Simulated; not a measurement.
One change: `FC(F)Cl` becomes `BOC(F)Cl`.

PBE0-D4/def2-TZVP geometries, multiplicity 1. Each molecule was computed in one conformer, which needn't be the lowest.

| property | `FC(F)Cl` |
| --- | --- |
| ideal-gas entropy at 298 K and 1 bar (rigid rotor, harmonic PBE0-D4/def2-TZVP) / J/(mol·K) | 281 |
| zero-point energy (PBE0-D4/def2-TZVP) / kJ/mol | 61.8 |
| HOMO energy (PBE/def2-TZVPP) / eV | -8.09 |
| HOMO–LUMO gap (PBE/def2-TZVPP) / eV | 7.40 |
| size of the dipole moment (ωB97M-V/def2-TZVPP) / D | 1.41 |
| LUMO energy (ωB97M-V/def2-TZVPP) / eV | 2.61 |

Problem. Give the same properties after the change, and the shifts. (Estimate.)

Solution. The calculation gave: 
```json
{"property": "ideal-gas entropy at 298 K and 1 bar (rigid rotor, harmonic PBE0-D4/def2-TZVP) / J/(mol·K)", "`BOC(F)Cl`": "318", "shift": "37"}
{"property": "zero-point energy (PBE0-D4/def2-TZVP) / kJ/mol", "`BOC(F)Cl`": "125.0", "shift": "63.2"}
{"property": "HOMO energy (PBE/def2-TZVPP) / eV", "`BOC(F)Cl`": "-7.86", "shift": "0.23"}
{"property": "HOMO–LUMO gap (PBE/def2-TZVPP) / eV", "`BOC(F)Cl`": "5.63", "shift": "-1.77"}
{"property": "size of the dipole moment (ωB97M-V/def2-TZVPP) / D", "`BOC(F)Cl`": "1.73", "shift": "0.32"}
{"property": "LUMO energy (ωB97M-V/def2-TZVPP) / eV", "`BOC(F)Cl`": "0.72", "shift": "-1.89"}
```

With PBE0 the HOMO rises by 0.28 eV and the LUMO falls by 1.67 eV, so the gap narrows by about 1.95 eV. PBE moves the HOMO by 0.23 eV and ωB97M-V by 0.27 eV. The zero-point energy changes by 63.2 kJ/mol with +9 modes. Dipoles are sizes alone; their direction can turn.

Positive LUMOs are unbound, so they and the gaps depend on the basis.

Wall times of runs on species here (5 to 8 atoms): PBE0-D4/def2-TZVPP single point (2 runs), 1.6 to 4 s each; B97M-V/def2-TZVPP single point (2 runs), 6.5 to 14 s each; wB97M-V/def2-TZVPP single point (2 runs), 6.5 to 16 s each; PBE0-D4/def2-TZVP relaxation (2 runs), 13 to 54 s each; PBE0-D4/def2-TZVP vibrational analysis (2 runs), 28 s to 2.7 min each. They ran on 2 threads of Arm Neoverse V1 (where recorded). Some hosts were shared, so the times are rough. The program was a development build.
